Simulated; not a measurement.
Program: an electronic-structure code.

Input:

```yaml
crystal:
  lattice:
    - [5.973961, 0.0, 0.0]
    - [0.0, 5.973961, 0.0]
    - [0.0, 0.0, 5.973961]
  atoms:
    - { symbol: O, position: [0.25391238, 0.70818442, 0.76458375] }
    - { symbol: H, position: [0.18086448, 0.80835507, 0.65467688] }
    - { symbol: H, position: [0.36159472, 0.80696829, 0.83124516] }
    - { symbol: O, position: [0.89190371, 0.49868099, 0.93012647] }
    - { symbol: H, position: [1.0209823, 0.57918529, 0.8835162] }
    - { symbol: H, position: [0.943509, 0.34515198, 0.9258458] }
    - { symbol: O, position: [0.04105843, 0.01431456, 0.48998506] }
    - { symbol: H, position: [0.11875944, 0.11178394, 0.59592976] }
    - { symbol: H, position: [-0.09037385, -0.01324015, 0.5840912] }
    - { symbol: O, position: [0.63319306, 0.3676022, 0.32425843] }
    - { symbol: H, position: [0.69944698, 0.46910242, 0.21675241] }
    - { symbol: H, position: [0.73263547, 0.2390421, 0.28214747] }
    - { symbol: Na, position: [0.54971266, 0.46729148, 0.68734583] }
    - { symbol: Cl, position: [0.63948683, 1.03142621, 0.82030416] }
basis:
  ecutwfc: 500.0
kpoints:
  mp_grid: { grid: [1, 1, 1] }
hamiltonian:
  xc: r2scan
  dispersion: d3bj
scf:
  occupations: { method: fermi_dirac, width: 0.02 }
  lower_state_search: "off"
  max_iter: 60
md:
  timestep: -0.5
  n_steps: 25
  ensemble: npt_langevin
  temperature: 400.0
  initial_velocities: maxwell_boltzmann
  seed: 913845
  friction: 0.01
  pressure: 10.0
  fix_cell: [shape]
```

Run as:

```bash
$ dft run input.yaml --threads 1 --pin off --max-ram 3072MiB --backend cpu --events-out ev --progress --plain --runs-dir out
```

Does this input run?

The input was rejected before any iteration.

```
Error: invalid value for `md.timestep`: must be finite and > 0; got -0.5 fs
```

Timing: the r2SCAN-D3(BJ) dynamics run behind this (14 atoms in its input) lasted 0.03 s of wall time on one thread of Arm Neoverse V1. The host was shared with other jobs. The program was a development build.
